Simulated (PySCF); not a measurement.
C2H6S, charge +1, doublet, geometry from GFN2-xTB (a state made from the parent by changing its charge; the spin is typed, not shown lowest); CASSCF(7,8)/STO-3G (PySCF).

A correct input:

PySCF was given this input:
```python
from pyscf import gto, scf, mcscf
import numpy

mol = gto.Mole()
mol.atom = '''
    C    -1.44209683    0.84032721   -0.04070769
    C    -0.62442104   -0.39934095   -0.26210605
    S     1.12052965   -0.31877885    0.13867619
    H    -2.47537234    0.64831189   -0.32425934
    H    -1.08241087    1.67905353   -0.63779133
    H    -1.43522247    1.15312254    1.00402028
    H    -1.02072917   -1.25515785    0.30625628
    H    -0.67367029   -0.73780235   -1.30878501
    H     1.15803803    0.96701621    0.55862258
'''
mol.basis = 'sto-3g'
mol.charge = 1
mol.spin = 1
mol.verbose = 3
mol.build()

mf = scf.ROHF(mol)
mf.kernel()
mc = mcscf.CASSCF(mf, 8, 7)
mc.fix_spin_(ss=0.75)
mc.kernel()
occ = numpy.linalg.eigvalsh(mc.fcisolver.make_rdm1(mc.ci, mc.ncas, mc.nelecas))[::-1]
ss = mc.fcisolver.spin_square(mc.ci, mc.ncas, mc.nelecas)[0]
print('natural occupations', occ.round(4), ' <S^2>', round(ss, 4))
```

It converges to -471.31683 Eh.

Edit:
```diff
 mf.kernel()
-mc = mcscf.CASSCF(mf, 8, 7)
+mc = mcscf.CASSCF(mf, 26, 7)
 mc.fix_spin_(ss=0.75)
```

**Question.** What does the program do after this edit?

**Answer.** The active space reaches past the basis. The run stops with an error: `AssertionError`.

Edit:
```diff
 mc.fix_spin_(ss=0.75)
+mc.max_cycle_macro = 1
 mc.kernel()
```

**Question.** What happens when this is run?

**Answer.** max_cycle_macro is too small. The run doesn't converge: `natural occupations [1.9943e+00 1.9924e+00 1.9852e+00 1.0011e+00 1.4800e-02 6.6000e-03`.

Edit:
```diff
 mf.kernel()
-mc = mcscf.CASSCF(mf, 8, 7)
+mc = mcscf.CASSCF(mf, 8, 8)
 mc.fix_spin_(ss=0.75)
```

**Question.** What happens when this is run?

**Answer.** The active electrons leave an odd number for the core. The run stops with an error: `AssertionError`.
